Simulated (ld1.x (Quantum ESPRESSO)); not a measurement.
fermium (Fm): ultrasoft pseudisation with PBE, scalar-relativistic reference atom.

```json
{
  "Element": "Fm",
  "Generator": "ld1.x (Quantum ESPRESSO) 7.5",
  "Type": "ultrasoft",
  "Functional": "PBE",
  "Relativity": "scalar-relativistic",
  "Frozen core": "[Rn] 5f11",
  "Valence charge": "3",
  "Reference configuration": "6d1 7s2 7p0",
  "Partial waves": "7s (bound): rcut 2.60, rcutus 3.45 bohr; 7s channel at 1 Ry: rcut 2.60, rcutus 3.45 bohr; 7p (bound, empty): rcut 3.25, rcutus 4.05 bohr; 7p channel at 1.1 Ry: rcut 3.25, rcutus 4.05 bohr; 6d (bound): rcut 2.95, rcutus 4.00 bohr; 6d channel at 2.4 Ry: rcut 2.95, rcutus 4.00 bohr",
  "Local potential": "all-electron potential smoothed inside 3.05 bohr (lloc = -1)",
  "Core correction": "Bessel-smoothed model core inside 2.55 bohr",
  "Augmentation charge": "PSQ, radius 2.60 bohr"
}
```

All-electron outer shells of the reference configuration (PBE, scalar-relativistic, ld1.x):

```
shell  level (eV)  outermost node (bohr)  outermost maximum (bohr)
   6p      -28.20                   0.76                      1.38
   5f       -9.73                   0.37                      0.81
   7s       -4.88                   1.48                      3.03
   6d       -1.60                   0.90                      2.16
   7p       -1.10                   1.94                      4.69
```

Results:

| Item | Value |
| --- | --- |
| Cutoffs needed | 6 Ry and 6 Ry (the cutoffs (Ry, on a coarse ladder) from which the occupation-weighted sum of valence levels, in a spherical-Bessel basis at the reference potential, stays within 10 and 1 mRy of its value at 400 Ry) |
| Ghost test | no extra level below or beside the all-electron valence levels (s, p, d, f tested) (spherical-Bessel basis up to 400 Ry, 20 bohr box) |
| Configuration tests | test run stopped at test 2 of 7 (negative rho) |
| Lowest eigenvalue of the overlap operator | 0.47 (s channel) |
| Density cutoff estimated by the generator | 58 Ry |

Generation and tests took about 1.5 s on one core of a shared server CPU.
